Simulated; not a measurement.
Geometry optimisation, DFT PBEsol, scalar-relativistic, plane waves, PAW.

The input (input.yaml):

```yaml
crystal:
  lattice:
    - [11.518769, 0.0, 0.0]
    - [3.83959, 6.650365, 0.0]
    - [0.0, 0.0, 17.418765]
  atoms:
    - { symbol: H, position: [0.1111111, 0.1666667, 0.0574094] }
    - { symbol: H, position: [0.4444444, 0.1666667, 0.0574094] }
    - { symbol: H, position: [0.7777778, 0.1666667, 0.0574094] }
    - { symbol: H, position: [0.1111111, 0.6666667, 0.0574094] }
    - { symbol: H, position: [0.4444444, 0.6666667, 0.0574094] }
    - { symbol: H, position: [0.7777778, 0.6666667, 0.0574094] }
    - { symbol: Si, position: [0.1111111, 0.1666667, 0.1435234] }
    - { symbol: Si, position: [0.4444444, 0.1666667, 0.1435234] }
    - { symbol: Si, position: [0.7777778, 0.1666667, 0.1435234] }
    - { symbol: Si, position: [0.1111111, 0.6666667, 0.1435234] }
    - { symbol: Si, position: [0.4444444, 0.6666667, 0.1435234] }
    - { symbol: Si, position: [0.7777778, 0.6666667, 0.1435234] }
    - { symbol: Si, position: [-0.1111111, 0.3333333, 0.1885181] }
    - { symbol: Si, position: [0.2222222, 0.3333333, 0.1885181] }
    - { symbol: Si, position: [0.5555556, 0.3333333, 0.1885181] }
    - { symbol: Si, position: [-0.1111111, 0.8333333, 0.1885181] }
    - { symbol: Si, position: [0.2222222, 0.8333333, 0.1885181] }
    - { symbol: Si, position: [0.5555556, 0.8333333, 0.1885181] }
    - { symbol: Si, position: [-0.1111111, 0.3333333, 0.3235024] }
    - { symbol: Si, position: [0.2222222, 0.3333333, 0.3235024] }
    - { symbol: Si, position: [0.5555556, 0.3333333, 0.3235024] }
    - { symbol: Si, position: [-0.1111111, 0.8333333, 0.3235024] }
    - { symbol: Si, position: [0.2222222, 0.8333333, 0.3235024] }
    - { symbol: Si, position: [0.5555556, 0.8333333, 0.3235024] }
    - { symbol: Si, position: [0.0, 0.0, 0.3684971] }
    - { symbol: Si, position: [0.3333333, 0.0, 0.3684971] }
    - { symbol: Si, position: [0.6666667, 0.0, 0.3684971] }
    - { symbol: Si, position: [0.0, 0.5, 0.3684971] }
    - { symbol: Si, position: [0.3333333, 0.5, 0.3684971] }
    - { symbol: Si, position: [0.6666667, 0.5, 0.3684971] }
    - { symbol: Si, position: [0.9132457, 0.553543, 0.4884827] }
    - { symbol: F, position: [1.0392966, 0.4840062, 0.5432512] }
    - { symbol: F, position: [0.7871947, 0.6230798, 0.5432512] }
basis:
  ecutwfc: 420.0
kpoints:
  mp_grid: { grid: [1, 2, 1] }
hamiltonian:
  xc: pbesol
  pseudopotentials: { kind: paw, paw: { folder: soft_1 } }
scf:
  occupations: { method: fermi_dirac, width: 0.05 }
  lower_state_search: "off"
relax:
  f_tol: 0.03
  max_steps: 60
  adjacent_minimum: "off"
  constraints: [{ sites: [0, 1, 2, 3, 4, 5, 6, 7, 8, 9, 10, 11] }]
output:
  write_density: true
  write_potential: true
  elf: true
  volumetric_format: npy
```

Command:

```bash
$ dft run input.yaml --threads 2 --pin off --max-ram 5120MiB --backend cpu --events-out ev --progress --plain --runs-dir out
```

Where does it end, and by what steps?

The forces met the threshold. Limits of this set-up: coarse k mesh, thin slab, slab without dipole correction, PAW files made for another functional. After 26 steps the energy has fallen by 2.751 eV; F32 moved furthest, 2.46 Å. Joined: Si27–Si31 (3.80 → 2.41 Å).

| step | energy less start (eV) | largest force component (eV/Å) | accepted |
| --- | --- | --- | --- |
| 0 | 0.0000 | 1.366 | yes |
| 1 | -0.4912 | 0.694 | yes |
| 2 | -0.7511 | 1.193 | yes |
| 3 | -1.0225 | 1.054 | yes |
| 4 | -1.2882 | 0.627 | yes |
| 5 | -1.5293 | 0.676 | yes |
| 6 | -1.7682 | 0.657 | yes |
| 7 | -1.9823 | 0.554 | yes |
| 8 | -2.1345 | 0.432 | yes |
| 9 | -2.2480 | 0.439 | yes |
| 10 | -2.3371 | 0.469 | yes |
| 11 | -2.4091 | 0.492 | yes |
| 12 | -2.4756 | 0.404 | yes |
| 13 | -2.5298 | 0.355 | yes |
| 14 | -2.5487 | 0.362 | yes |
| 15 | -2.5957 | 0.364 | yes |
| 16 | -2.6471 | 0.437 | yes |
| 17 | -2.6924 | 0.465 | yes |
| 18 | -2.7282 | 0.423 | yes |
| 19 | -2.7386 | 0.371 | yes |
| 20 | -2.7329 | 0.243 | no |
| 21 | -2.7470 | 0.119 | yes |
| 22 | -2.7485 | 0.038 | yes |
| 23 | -2.7502 | 0.040 | yes |
| 24 | -2.7506 | 0.038 | yes |
| 25 | -2.7500 | 0.038 | no |
| 26 | -2.7510 | 0.008 | yes |

```xyz
33
Lattice="11.5188 0.0000 0.0000 3.8396 6.6504 0.0000 0.0000 0.0000 17.4188" Properties=species:S:1:pos:R:3
H 1.920 1.108 1.000
H 5.759 1.108 1.000
H 9.599 1.108 1.000
H 3.840 4.434 1.000
H 7.679 4.434 1.000
H 11.519 4.434 1.000
Si 1.920 1.108 2.500
Si 5.759 1.108 2.500
Si 9.599 1.108 2.500
Si 3.840 4.434 2.500
Si 7.679 4.434 2.500
Si 11.519 4.434 2.500
Si 0.006 2.216 3.230
Si 3.826 2.224 3.306
Si 7.677 2.196 3.305
Si 1.923 5.540 3.068
Si 5.738 5.555 3.334
Si 9.602 5.546 3.266
Si 0.127 2.291 5.595
Si 3.858 2.127 5.704
Si 7.734 2.074 5.701
Si 2.022 5.518 5.320
Si 6.067 5.636 5.772
Si 9.604 5.643 5.626
Si 0.181 -0.013 5.655
Si 4.021 0.049 6.877
Si 7.830 -0.221 6.408
Si 1.986 3.462 6.411
Si 5.803 3.349 5.821
Si 9.633 3.350 5.779
Si 12.538 4.913 8.061
F 13.683 5.615 8.941
F 11.517 4.278 9.119
```

Whether the end is a true minimum wasn't checked by a vibrational analysis.

Time of the run: 4.6 min on 2 threads of Arm Neoverse V2, on a shared host, peak memory 1.6 GiB.
